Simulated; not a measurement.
Total energies of methyldiphenylsulfonium chloride (C₁₃H₁₃ClS) from the program at PBE0-D4/def2-SVP, gas phase (1 Eh = 27.2114 eV = 2625.5 kJ/mol). The reference geometry is relaxed at r2SCAN-D4/def2-SVP.

```json
{"state": "charge 0 singlet", "geometry": "reference", "energy (Eh)": "-1360.06564"}
{"state": "charge 1 doublet", "geometry": "reference", "energy (Eh)": "-1359.78396"}
{"state": "charge -1 doublet", "geometry": "reference", "energy (Eh)": "-1360.05820"}
{"state": "charge -1 doublet", "geometry": "relaxed at r2SCAN-D4/def2-SVP", "energy (Eh)": "-1360.09081"}
{"state": "free C atom (triplet)", "geometry": "–", "energy (Eh)": "-37.76066"}
{"state": "free S atom (triplet)", "geometry": "–", "energy (Eh)": "-397.83788"}
{"state": "free H atom (doublet)", "geometry": "–", "energy (Eh)": "-0.50029"}
{"state": "free Cl atom (doublet)", "geometry": "–", "energy (Eh)": "-459.83853"}
```

(1) Work out the vertical ionisation energy to the doublet.

(2) Work out the vertical electron affinity, to the doublet.

(3) Give the fundamental gap IE − EA, the Mulliken electronegativity (IE + EA)/2 and the hardness (IE − EA)/2.

(4) How much does the charge -1 doublet relax, and what is the adiabatic electron affinity?

(5) What is the binding energy per atom against free atoms?

(1) E(charge 1 doublet) − E(charge 0 singlet) = -1359.78396 − (-1360.06564) = 0.28168 Eh = 7.66 eV. For comparison, −ε of the highest occupied level is 5.55 eV at this level, 2.11 eV less.

(2) E(charge 0 singlet) − E(charge -1 doublet) = -1360.06564 − (-1360.05820) = -0.00744 Eh = -0.20 eV; negative, so the extra electron isn't bound. The basis lacks diffuse functions, which makes affinities too small.

(3) From the values in Eh: IE − EA = 0.28168 − (-0.00744) = 0.28912 Eh = 7.87 eV; (IE + EA)/2 = 3.73 eV; (IE − EA)/2 = 3.93 eV. The HOMO–LUMO gap of the same run is 4.30 eV, 3.57 eV smaller than the fundamental gap.

(4) Relaxation: -1360.05820 − (-1360.09081) = 0.03261 Eh = 0.89 eV. Adiabatic electron affinity: 0.02517 Eh = 0.68 eV, without zero-point energy. Bonds change on the way (1 lost, 0 formed), so the relaxed form is another species. 

(5) Atoms: 13 × (-37.76066) + 1 × (-397.83788) + 13 × (-0.50029) + 1 × (-459.83853) = -1355.06876 Eh. Binding: -1355.06876 − (-1360.06564) = 4.99688 Eh = 135.97 eV, or 4.86 eV for each of 28 atoms (no zero-point energy, no counterpoise term).

At PBE0-D4/def2-SVP the highest occupied level of the charge -1 doublet lies above zero (up to 1.67 eV). By energy differences it is unbound by 0.20 eV (vertical, to the charge 0 singlet, at PBE0-D4/def2-SVP) and held by the finite basis. At PBE0-D4/def2-SVP the highest occupied level of the relaxed charge -1 doublet lies above zero (up to 0.14 eV). By energy differences its removal costs 0.68 eV (each at its own geometry, to the charge 0 singlet, at PBE0-D4/def2-SVP); self-interaction error and the lack of diffuse functions both raise the level.

Time and hardware: 4 timed runs behind this (PBE0-D4/def2-SVP single point; inputs of 28 atoms) needed 12 to 50 s of wall time each, on 4 threads of Arm Neoverse V2. Launch command: `dft run in.yaml --threads 4 --pin off --events-out ev --progress --plain --max-ram 6963MiB`. The hosts were shared with other jobs. The program was a development build.
